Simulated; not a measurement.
The numbers below are computed, except where a source is named.
Species: Ga IV. Configuration: [Ar] 3d10. Level of theory: scalar-relativistic Kohn-Sham, r2SCAN, spin-unpolarised, spherical densities, finite nucleus; meta-GGA in the generalised Kohn-Sham scheme; Fermi nuclear charge, rms radius 3.9973 fm (a radial shooting solver on a logarithmic mesh with Libxc functionals).

Unscreened Slater integrals over Kohn-Sham orbitals (eV).

integral    value
F0(3d,3d)  32.165
F2(3d,3d)  14.920
F4(3d,3d)  9.2896
F0(3d,3p)  33.973
F2(3d,3p)  16.075
G1(3d,3p)  19.799
G3(3d,3p)  12.055
F0(3d,3s)  34.579
G2(3d,3s)  15.044
F0(3d,2p)  44.806
F2(3d,2p)  8.9723
G1(3d,2p)  6.8339
G3(3d,2p)  3.8848
F0(3p,3p)  36.250
F2(3p,3p)  18.123
F0(3p,3s)  36.913
G1(3p,3s)  24.430
F0(3p,2p)  49.274
F2(3p,2p)  9.9018
G0(3p,2p)  3.8102
G2(3p,2p)  4.0208
F0(3s,3s)  37.636
F0(3s,2p)  50.132
G1(3s,2p)  4.1106
F0(2p,2p)  130.30
F2(2p,2p)  61.537

Time and hardware: the calculation behind this took 0.07 s on one thread of Arm Neoverse V2. The host was shared with other jobs.
